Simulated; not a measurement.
`FC(F)[SiH]1N=C1Cl` + HI → `FC(F)I` + `ClC1=N[SiH2]1`  (substitution at a C–Si bond)

Program: an electronic-structure code. Geometries: PBE0-D4/def2-TZVP. ΔE: electronic, gas phase. CBS: MP2 limit from def2 TZ/QZ plus the TZ coupled-cluster correction, frozen cores. Functionals use def2-TZVPP. HSE06 is defined as in plane-wave codes. def2 core potentials past Kr. For I outer-core shells are correlated without core-valence functions, which leaves a few kJ/mol of doubt a bond. Each species was taken in one conformer, which may not be the lowest.

```tsv
level	ΔE (kJ/mol)
LDA (SPW92)	15.5
revPBE-D4	13.2
HSE06-D4	17.6
revPBE	11.3
BLYP	12.1
HSE06	16.1
CCSD/def2-TZVPP	22.0
SCS-MP2/def2-QZVPP	13.6
```

**Question.** What does CCSD(T)/CBS give? (An estimate is asked.)

**Answer.** The calculation gave: +15.9 kJ/mol. The listed levels differ from it by -0.4, -2.7, 1.7, -4.6, -3.8, 0.2, 6.1, -2.3 kJ/mol.

**Question.** What do rigid-rotor, harmonic-oscillator terms from PBE0-D4/def2-TZVP frequencies (298.15 K, 1 bar) make of the CCSD(T)/CBS value? (An estimate is asked.)

**Answer.** The calculation gave: ΔZPE = +6.2 kJ/mol, ΔH = +18.4 kJ/mol, ΔS = 11 J/(mol·K), ΔG = +15.2 kJ/mol. Modes under 50 cm⁻¹ make the entropy rough.

Largest T1 diagnostic among the species: 0.015.

In def2-TZVPP, CCSD(T) changes the Hartree–Fock value by −3.8 kJ/mol (the triples alone add −2.5 kJ/mol) and MP2 changes it by −8.6 kJ/mol. From BLYP to BHLYP (50 % exact exchange), in def2-TZVPP and without D4, ΔE moves by +8.5 kJ/mol.

CCSD(T)/CBS has its own doubt, a few kJ/mol and more with outer-core shells, so smaller differences from it don't rank the levels.

Wall times of runs on species here (2 to 9 atoms): revPBE-D4/def2-TZVPP single point (4 runs), 0.3 to 3 s each; PBE0-D4/def2-TZVPP single point (4 runs), 0.35 to 5.5 s each; MP2/def2-QZVPP single point (3 runs), 9.5 to 42 s each; PBE0-D4/def2-TZVP vibrational analysis (4 runs), 3.6 s to 3.6 min each. They ran on 2 to 4 threads of Arm Neoverse V1 or Arm Neoverse V2 (where recorded). Some hosts were shared, so the times are rough. The program was a development build.
